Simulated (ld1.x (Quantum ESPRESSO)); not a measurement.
Plane-wave convergence, TM semilocal potential for Pu (Z = 94)

ld1.x (Quantum ESPRESSO) 7.5 input, shortened:

```
&input
   title='Pu', zed=94., rel=1, dft='PW91', iswitch=3,
   config='[Rn] 5f6 6d0 7s1 7p0'
 /
 &inputp
   pseudotype=1, tm=.true., lloc=1,
   nlcc=.true., new_core_ps=.true.
 /
4
6S  1  0   2.00   0.00  1.45  1.45  0.0
6D  3  2   0.00   0.00  2.60  2.60  0.0
5F  4  3   6.00   0.00  1.55  1.55  0.0
6P  2  1   6.00   0.00  1.60  1.60  0.0
 &test
   configts(1)='5f6 6s2 6p6 6d0 7s1 7p0'
 /
```

Occupied shells without a wave of their own: 7s. They enter only through the test configuration that unscreens the potential, and ld1.x also counts them in the model core charge.

The pseudo-atom Hamiltonian at the reference potential is diagonalised in spherical Bessel functions j_l(qr) that vanish at 20 bohr, with q² up to the cutoff. All-electron valence levels (Ry): 6s -4.0638, 7s -0.6583, 6d -0.5034, 5f -0.5999, 6p -2.1058, 7p -0.3747.

Problem. How do the lowest levels (Ry) of each channel move with the cutoff, and are there ghosts?

Solution.

```
cutoff (Ry)     s #1     s #2     s #3     d #1     d #2     f #1     p #1     p #2     p #3  Σ f·Δε (mRy)
          8  -3.3554  -0.5548  -0.1785  -0.4980  -0.1414  -0.0864  -1.9950  -0.3646  -0.1151        5271.4
         18  -3.9787  -0.6473  -0.2062  -0.5033  -0.1426  -0.0884  -2.0658  -0.3710  -0.1174        3495.4
         40  -4.0369  -0.6593  -0.2097  -0.5034  -0.1426  -0.1229  -2.1023  -0.3755  -0.1191        2941.0
         60  -4.0616  -0.6632  -0.2107  -0.5034  -0.1426  -0.4181  -2.1056  -0.3758  -0.1192        1097.0
        110  -4.0637  -0.6635  -0.2108  -0.5034  -0.1426  -0.5991  -2.1058  -0.3758  -0.1192           5.1
        180  -4.0639  -0.6635  -0.2108  -0.5034  -0.1426  -0.5998  -2.1058  -0.3758  -0.1192           0.3
        400  -4.0639  -0.6635  -0.2108  -0.5034  -0.1426  -0.5999  -2.1058  -0.3758  -0.1192           0.0
```

Result: no extra level below or beside the all-electron valence levels (s, d, f, p tested); the semilocal form is local in each channel, so this says nothing of the separable form that plane-wave codes build from it; 10 mRy is reached at 110 Ry and 1 mRy at 140 Ry.

ld1.x takes every shell without a wave as core, so the model core holds the 7s electrons as well and exchange and correlation see them twice. This cancels in the reference configuration, but the file is broken for other ones, and its errors say nothing about a proper core correction. 1 of 7 tests not solved or not reliable.

The run behind this took 2.2 s of wall time on one thread (processor not recorded).
